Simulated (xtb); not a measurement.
C$_{5}$H$_{9}$NO, triplet, at a GFN2-xTB geometry (a higher spin typed on purpose: for a closed-shell molecule this is an excited state). Base run: GFN2-xTB run with xtb 6.7.1.

Input for xtb:
```
$ xtb mol.xyz --gfn 2 --uhf 2 --json

# file mol.xyz
16

C      2.03104226    -0.19024570    -0.01838659
N      0.72292954     0.36849657     0.13553312
C      0.15333053     1.02961534    -1.01057281
C     -1.34229078     1.06610704    -0.71635767
C     -1.56565952    -0.28394012    -0.04370861
C     -0.30359908    -0.44412037     0.82009422
O      0.07826639    -1.60060551     1.23640014
H      2.72082041     0.61710788    -0.27175171
H      2.08313516    -0.94873185    -0.81071744
H      2.31644692    -0.65719326     0.92299552
H      0.35213405     0.47039376    -1.93782013
H      0.60596952     2.02155965    -1.11330021
H     -1.56664296     1.87057029    -0.01641746
H     -1.94274457     1.19642407    -1.61502891
H     -2.44559987    -0.31600422     0.59745295
H     -1.64709703    -1.09325533    -0.78175677
```

The base run was repeated with changes; each row names its change, and settings that it needs were set with it.

| change | ΔE vs base (kcal/mol) | dipole (D) | G_solv (kcal/mol) | SCF cycles |
|---|---|---|---|---|
| base | 0.000 | 4.88 | - | 12 |
| alpb = ch2cl2 | -9.62 | 5.92 | -10.76 | 11 |
| etemp = 10000 | -31.13 | 5.23 | - | 11 |
| alpb = thf | -9.61 | 6.04 | -11.11 | 11 |
| etemp = 5000 | -9.09 | 5.00 | - | 11 |
| acc = 0.1 | 0.000 | 4.88 | - | 14 |
| alpb = benzene | -8.36 | 5.65 | -8.99 | 12 |
| acc = 0.0001 | 0.000 | 4.88 | - | 20 |

ALPB and GBSA are two models with their own fitted parameters for each solvent, which aren't always the measured dielectric constant.
